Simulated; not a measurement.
All-electron atom: Cm+ in [Rn] 5f7 7s2. Calculated with a radial shooting solver on a logarithmic mesh with Libxc functionals: scalar-relativistic Kohn-Sham, PBE, spin-unpolarised, spherical densities, point nucleus.

Normalised radial functions P(r) = r R(r), r in bohr:

```
   r/bohr * 5p, o 6p (the largest magnitude, 1.36, reaches the edge; | marks zero, & curves that meet)
0.0005249                             &
0.0007171                             &
0.0009876                             &
 0.001349                             &
 0.001858                             &
 0.002538                             o*
 0.003496                             o*
 0.004775                             |&
 0.006576                             |o*
 0.008984                             |o *
  0.01237                             | o  *
   0.0169                             |  o   *
  0.02328                             |  o    *
   0.0318                             |  o    *
  0.04379                             | o  *
  0.05983                            &|
  0.08239                    *    o   |
   0.1126                  *     o    |
    0.155                           *o|
   0.2118                             |    o       *
   0.2916                             |    o         *
   0.3984                         *o  |
   0.5487    *              o         |
   0.7496  *                      o   |
    1.032               *             |          o
     1.41                         *   |                 o
    1.942                             *              o
    2.653                             *      o
    3.654                             * o
    4.991                             &
    6.874                             &
    9.391                             &
```

5p: eigenvalue -255.25 eV, 3 radial nodes at r = 0.0564, 0.161, 0.379 bohr, <r> = 0.692 bohr, 90 % of the charge inside 0.983 bohr. 6p: eigenvalue -33.665 eV, 4 radial nodes at r = 0.0562, 0.159, 0.365, 0.817 bohr, <r> = 1.67 bohr, 90 % of the charge inside 2.41 bohr.

Cost: the run behind this needed 0.16 s on one thread (processor not recorded).
